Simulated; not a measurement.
Reactions of C₂H₆BFSe (`CC[Se]BF`).

Gas-phase electronic energies from the program, PBE0-D4/def2-TZVP geometries. CBS: MP2 limit from def2 TZ/QZ plus the TZ coupled-cluster correction, frozen cores. This one scheme is used for every species. Functionals use def2-TZVPP. For Se outer-core shells are correlated without core-valence functions, which leaves a few kJ/mol of doubt a bond. Scalar relativity is left out up to krypton. Each species was taken in one conformer, which may not be the lowest.

```
                                                         reaction  HF/CBS(def2) (kJ/mol)  ωB97M-V (kJ/mol)  PBE-D4 (kJ/mol)  CCSD(T)/CBS(def2) (kJ/mol)
                   `CC[Se]BF` + `OB(F)F` → `CCOB(F)F` + `FB[SeH]`                     24                38               43                          45
                              `CC[Se]BF` + BH₃ → `B[Se]CC` + `BF`                    -20               -24              -29                         -27
`CC[Se]BF` + `[SiH3]C1N[SiH2]1` → `FBC1N[SiH2]1` + `CC[Se][SiH3]`                    -22               -13              -11                         -11
                    `CC[Se]BF` + `C[SeH]` → `C[Se]BF` + `CC[SeH]`                      2                 3                2                           3
                `CC[Se]BF` + `[AlH3]` → `F[BH][AlH2]` + `CC[SeH]`                    111               122              119                         122
                  `CC[Se]BF` + `CO[Si]C` → `C[Se]BF` + `CC[Si]OC`                     20                19               18                          20
             `CC[Se]BF` + `OC(F)(F)F` → `CCOC(F)(F)F` + `FB[SeH]`                     14                28               34                          33
      `CC[Se]BF` + `C=CN[SiH2]Cl` → `C=CN(C)[SiH2]Cl` + `C[Se]BF`                     32                26               25                          28
                         `CC[Se]BF` + `OCS` → `FBOCS` + `CC[SeH]`                    -99               -82              -70                         -76
              `CC[Se]BF` + `C=CC(=C)O` → `C=C[Se]CC` + `C=C(O)BF`                     87                83               84                          85
```

Largest T1 diagnostic: 0.014, for `CO[Si]C`.

Wall times of runs on species here (4 to 14 atoms): PBE-D4/def2-TZVPP single point (26 runs), 0.4 to 6.5 s each on 2 to 4 threads, plus one NVIDIA H100 GPU for 2 of the runs; B97M-V/def2-TZVPP single point (21 runs), 1 to 18 s each on 2 to 4 threads, plus one NVIDIA H100 GPU for one of the runs; PBE0-D4/def2-TZVP relaxation (26 runs), 1.1 s to 1.9 min each on 2 to 4 threads, plus one NVIDIA H100 GPU for 4 of the runs; PBE0-D4/def2-TZVP vibrational analysis (21 runs), 2.1 s to 5.4 min each on 2 to 4 threads, plus one NVIDIA H100 GPU for 2 of the runs. They ran on various AMD EPYC, Arm Neoverse and Intel Xeon processors (where recorded). Some hosts and some GPUs were shared, and the program was a development build.
